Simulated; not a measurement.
Input (CCSD(T)/STO-3G):

Input:
```yaml
crystal:
  periodic: [false, false, false]
  atoms:
    - {symbol: F, position_ang: [-0.00000000, -0.00000000, -1.85692335]}
    - {symbol: S, position_ang: [0.00000000, 0.00000000, 0.00000000]}
    - {symbol: F, position_ang: [0.00000000, 0.00000000, 1.85692335]}
basis:
  gaussian:
    orbitals: STO-3G
total_charge: -1
magnetization: {spin_polarized: true, initial_magnetization: 1}
correlation: {method: ccsd_t, electrons: outside_noble_gas}
```

End of the output:

```
determinant -16025.41992309 eV, -588.9233197537 hartree, with singles and doubles -16026.52124324 eV, -588.9637925229 hartree
determinant -16024.02815210 eV, -588.8721731132 hartree, with singles and doubles -16025.93951279 eV, -588.9424143229 hartree
determinant -16023.82191210 eV, -588.8645939331 hartree, with singles and doubles -16025.82905195 eV, -588.9383549619 hartree
7 core orbitals not correlated
reference -16025.41992309 eV, -588.9233197537 hartree; 11, 10 occupied and 1, 2 virtual orbitals, 237 factors
second order -0.45614586 eV of doubles, -0.00000000 eV of singles
coupled cluster: 0.04 GiB planned
cycle   1  -1.10114927 eV  change    1.7e-4 eV  update   3.7e-4
cycle   2  -1.10099653 eV  change    1.5e-4 eV  update   2.5e-4
cycle   3  -1.10099843 eV  change   -1.9e-6 eV  update   1.1e-4
cycle   4  -1.10109322 eV  change   -9.5e-5 eV  update   6.2e-5
cycle   5  -1.10111702 eV  change   -2.4e-5 eV  update   1.8e-5
coupled cluster: 0.04 GiB planned
perturbative correction -0.00290947 eV, -0.0001069210 hartree
Total energy: -16026.52394958 eV, -588.9638919790 hartree
```

The determinant is spin-contaminated: <S^2> is 0.94 against 0.75 for a pure state.
